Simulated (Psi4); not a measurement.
Cl6W, charge -1, doublet, at a GFN2-xTB geometry (such geometries of metal compounds can be far from the true shape) (the multiplicity is a formal guess) (core potentials on W) (a gas-phase anion, which may not be bound at this level). Base run: Psi4 with M06-2X/def2-SVP.

The Psi4 input:
```
memory 2 GB

molecule {
-1 2
  W     0.00000000    0.00000000   -0.00000000
  Cl    2.07455780    0.87757364   -0.67268302
  Cl    0.67918632    0.11721468    2.24753079
  Cl   -0.67918632   -0.11721468   -2.24753079
  Cl   -2.07455780   -0.87757364    0.67268302
  Cl   -0.87255021    2.17774040    0.15010296
  Cl    0.87255021   -2.17774040   -0.15010296
}

set basis def2-svp
set reference uks

energy('m06-2x')
print_variables()
```

Each row names what was changed in the base input (with any setting that the change needs).

| change | ΔE vs base (eV) | <S^2> | SCF cycles |
|---|---|---|---|
| base | 0.00 | 0.756 | 18 |
| charge = -1; multiplicity = 6 | 5.88 | 8.771 | 17 |
| charge = 0; multiplicity = 1 | 4.73 | 0.000 | 10 |
| charge = 0; multiplicity = 3 | 6.49 | 2.011 | 26 |
| charge = 1; multiplicity = 2 | 16.36 | 0.781 | 20 |
| charge = -1; multiplicity = 4 | 2.48 | 3.764 | 42 |
| charge = -2; multiplicity = 1 | 2.00 | 0.000 | 17 |

Open shells are given as the SCF converged; they aren't shown to be the lowest states, and a large step between rows can be another state.

All states are at the same geometry, so the differences are vertical. Another spin state of an ion may lie lower. Anions depend strongly on diffuse functions, and one that lies above the neutral species isn't bound at this level. A row whose <S^2> is well above S(S+1) is a mixture of spin states.
